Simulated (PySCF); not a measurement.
Molfile (atoms numbered from 1):
```
C3H5ClOSi
     RDKit          3D

 11 10  0  0  0  0  0  0  0  0999 V2000
    2.6702   -0.7821   -0.6776 O   0  0  0  0  0  0  0  0  0  0  0  0
    2.1903    0.0973   -0.0371 C   0  0  0  0  0  0  0  0  0  0  0  0
    3.2517    1.2871    0.7521 Cl  0  0  0  0  0  0  0  0  0  0  0  0
    0.7825    0.3727    0.2203 C   0  0  0  0  0  0  0  0  0  0  0  0
   -0.1721   -0.4127   -0.2845 C   0  0  0  0  0  0  0  0  0  0  0  0
   -2.0260   -0.1707   -0.0271 Si  0  0  0  0  0  4  0  0  0  0  0  0
    0.5589    1.2324    0.8328 H   0  0  0  0  0  0  0  0  0  0  0  0
    0.1562   -1.2528   -0.8859 H   0  0  0  0  0  0  0  0  0  0  0  0
   -2.5363   -1.3789    0.6208 H   0  0  0  0  0  0  0  0  0  0  0  0
   -2.6286    0.0020   -1.3486 H   0  0  0  0  0  0  0  0  0  0  0  0
   -2.2414    1.0084    0.8090 H   0  0  0  0  0  0  0  0  0  0  0  0
  1  2  2  0
  2  3  1  0
  2  4  1  0
  4  5  2  0
  5  6  1  0
  4  7  1  0
  5  8  1  0
  6  9  1  0
  6 10  1  0
  6 11  1  0
M  END
```

[PySCF 2.14: σ from GIAO-PBE0/pcSseg-1; GFN2-xTB structure; no solvent; equivalent nuclei averaged; non-relativistic; single conformer]

Referencing at the same level of theory: ¹³C (σref 186.93) and ¹H (σref 31.72) and ²⁹Si (σref 349.16) vs TMS; H2O for ¹⁷O (σref 336.08); ³⁵Cl (σref 949.78) vs HCl.

| atoms | nucleus | count | δ (ppm) |
| --- | --- | --- | --- |
| Cl3 | ³⁵Cl | 1 | ? |
| C5 | ¹³C | 1 | 159.1 |
| C2 | ¹³C | 1 | ? |
| O1 | ¹⁷O | 1 | 566.5 |
| Si6 | ²⁹Si | 1 | ? |
| H8 | ¹H | 1 | 7.82 |
| H9/H10/H11 | ¹H | 3 | 4.29 |
| C4 | ¹³C | 1 | 149.5 |
| H7 | ¹H | 1 | 6.73 |

Question: Estimate the values marked ?.

Answer: 
- C2: 173.5 ppm, carbonyl carbon
- Cl3: 489 ppm, chlorine bonded to C
- Si6: -71.9 ppm, silicon bonded to C, 3 H

Carbons that carry Cl, above all several Cl atoms, come out too deshielded, partly because spin–orbit coupling is missing. Shifts are as computed. Against solution values, carbons near 30 ppm lie about +3 ppm off and those near 130 ppm about +5 ppm; carbons on Cl a further +6 ppm. Of 1211 compounds with measured shifts, 218 miss one by over three times the rms of a fit or turn the order of signals round; such compounds aren't used in these exercises. Unscaled 17O shifts of doubly bonded oxygen tend to come out too high, by tens of ppm or more. Experimental scales use liquid or dissolved standards, which lie at an offset from isolated H2O (liquid H2O: subtract about 36 ppm).

Cost: the PBE0/pcSseg-1 NMR shielding run behind this (11 atoms in its input) took 43 s on one thread (processor not recorded).
